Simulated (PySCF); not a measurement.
Intended: MoO₄, charge -2, singlet, geometry from GFN2-xTB (such geometries of metal compounds can be far from the true shape) (core potentials on Mo) (in this run its highest filled SCF level lies above zero, so its values depend strongly on the basis, on diffuse functions most of all), PBE/def2-SVP run with PySCF.

Here is a job for PySCF.
```python
from pyscf import gto, scf, dft

mol = gto.M(
    atom='''
Mo
O  1 1.718076
O  1 1.718076 2 109.471220
O  1 1.718076 2 109.471221 3 120.000000
O  1 1.718076 2 109.471221 3 -120.000000
''',
    basis='def2-svp',
    ecp={'Mo': 'def2-svp'},
    charge=-2,
    spin=0,
    verbose=4,
)

mf = dft.RKS(mol)
mf.xc = 'pbe'
mf.kernel
print('E =', mf.e_tot)
```

It wrote (shortened):

```
PySCF version 2.14.0

[INPUT] verbose = 4
[INPUT] num. atoms = 5
[INPUT] num. electrons = 48
[INPUT] charge = -2
[INPUT] spin (= nelec alpha-beta = 2S) = 0
[INPUT] symmetry False subgroup None
[INPUT] Mole.unit = angstrom
[INPUT] Symbol           X                Y                Z      unit          X                Y                Z       unit  Magmom
[INPUT]  1 Mo     0.000000000000   0.000000000000   0.000000000000 AA    0.000000000000   0.000000000000   0.000000000000 Bohr   0.0
[INPUT]  2 O      1.718076000000   0.000000000000   0.000000000000 AA    3.246693101188   0.000000000000   0.000000000000 Bohr   0.0
[INPUT]  3 O     -0.572691982062   0.000000000000   1.619817593267 AA   -1.082230999832   0.000000000000   3.061011623027 Bohr   0.0
[INPUT]  4 O     -0.572692010333   1.402803176610  -0.809908791636 AA   -1.082231053257   2.650913810463  -1.530505802069 Bohr   0.0
[INPUT]  5 O     -0.572692010333  -1.402803176610  -0.809908791636 AA   -1.082231053257  -2.650913810463  -1.530505802069 Bohr   0.0

nuclear repulsion = 210.414410606645
number of shells = 35
number of NR pGTOs = 153
number of NR cGTOs = 87
basis = def2-svp
ecp = {'Mo': 'def2-svp'}
E = 0
```

Q: What went wrong, and how is it mended?

A: mf.kernel was named but not called. No SCF is run; the script ends without an error and prints an energy of 0. Mend: mf.kernel().
```diff
 mf.xc = 'pbe'
-mf.kernel
-print('E =', mf.e_tot)
+mf.kernel()
```
The mended run converges to -368.71065 Eh.
